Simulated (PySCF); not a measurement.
Isomers of C6H18InN, from PBE0-D3(BJ)/def2-SVP geometry optimisation, gas phase, def2 core potentials past Kr (PySCF). One conformer each, no zero-point energy, no frequencies.

Task: Which is lowest in electronic energy at this level?
A. In(NEt3)H3, `[H][In]([H])([H])<-[N](CC)(CC)CC`: A = 1445, B = 773.9, C = 688.7 MHz, dipole 4.63 D
B. `C[CH2][In](<-[NH3])([CH2]C)[CH2]C` (In(NH3)Et3): A = 1118, B = 1113, C = 748.8 MHz, dipole 3.81 D
C. `C[N](C)(C)->[In]([CH3])([CH3])[CH3]` (In(NMe3)Me3): A = 1502, B = 934.3, C = 932.8 MHz, dipole 3.73 D

Result: B. That is In(NH3)Et3 (`C[CH2][In](<-[NH3])([CH2]C)[CH2]C`), 5.2 kcal/mol below the next.

| SMILES | mapped SMILES | E (Eh) | relative (kcal/mol) | relative (kJ/mol) | dipole (D) |
| --- | --- | --- | --- | --- | --- |
| C[CH2][In](<-[NH3])([CH2]C)[CH2]C | – | -483.78931 | 0.0 | 0.0 | 3.81 |
| C[N](C)(C)->[In]([CH3])([CH3])[CH3] | – | -483.78105 | 5.2 | 21.7 | 3.73 |
| [H][In]([H])([H])<-[N](CC)(CC)CC | – | -483.77400 | 9.6 | 40.2 | 4.63 |

Run times: 3 timed runs behind this (PBE0-D3(BJ)/def2-SVP geometry optimisation; inputs of 26 atoms) took 4.5 to 20 min of wall time each, on one thread of various AMD EPYC, Arm Neoverse and Intel Xeon processors. The hosts were shared with other jobs, which can slow a run.
